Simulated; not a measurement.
Reactions of CH3Cl2Ga (`[CH3][Ga]([Cl])[Cl]`).

Isolated molecules relaxed with PBE0-D4/def2-TZVP; ΔE leaves out vibrations. CBS: MP2 limit from def2 TZ/QZ plus the TZ coupled-cluster correction, frozen cores. This one scheme is used for every species, atoms too. No spin–orbit coupling; open shells (•) take unrestricted orbitals. Spin–orbit coupling would lower the free atoms: a little for C, Cl; clearly for Ga. Elements past krypton have def2 core potentials. Bonds to Ga, I, Se are less sure, by a few kJ/mol each and by 10 to 20 or more in all where they break to atoms, as the def2 sets lack core-valence functions. Scalar relativity is left out up to krypton. One conformer a species, not always the lowest.

Question: Order these by ΔE at CCSD(T)/CBS, lowest first. (Estimate.)
A. `[CH3][Ga]([Cl])[Cl]` + `O=C/C=C\O` → `[Cl][Ga-]1([Cl])[O]C=CC=[O+]1` + CH₄
B. `[CH3][Ga]([Cl])[Cl]` + CH₃OH → `C[O][Ga]([CH3])[Cl]` + HCl
C. `[CH3][Ga]([Cl])[Cl]` + HI → `[Cl][Ga]([Cl])[I]` + CH₄
D. `[CH3][Ga]([Cl])[Cl]` → C• + 2 Cl• + Ga• + 3 H•
E. `[CH3][Ga]([Cl])[Cl]` → Cl• + `[CH3][Ga][Cl]`•
F. `[CH3][Ga]([Cl])[Cl]` + H₂S → `[SH][Ga]([Cl])[Cl]` + CH₄
G. `[CH3][Ga]([Cl])[Cl]` + H₂Se → `[Cl][Ga]([Cl])[SeH]` + CH₄
H. `[CH3][Ga]([Cl])[Cl]` + H–F → `[F][Ga]([Cl])[Cl]` + CH₄

Answer: A (-160.0 kJ/mol), C (-122.7 kJ/mol), G (-103.2 kJ/mol), F (-87.3 kJ/mol), H (-63.6 kJ/mol), B (+64.1 kJ/mol), E (+451.5 kJ/mol), D (+2312.4 kJ/mol).

Largest T1 diagnostic: 0.018, for `O=C/C=C\O`.

Wall-clock times of runs on species here (2 to 11 atoms): PBE0-D4/def2-TZVP relaxation (16 runs), 0.6 to 80 s each on 2 to 4 threads, plus one NVIDIA H100 GPU for one of the runs; PBE0-D4/def2-TZVP vibrational analysis (16 runs), 1.2 s to 3 min each on 2 to 4 threads, plus one NVIDIA H100 GPU for one of the runs. They ran on various AMD EPYC, Arm Neoverse and Intel Xeon processors (where recorded). Some hosts and some GPUs were shared, and the program was a development build.
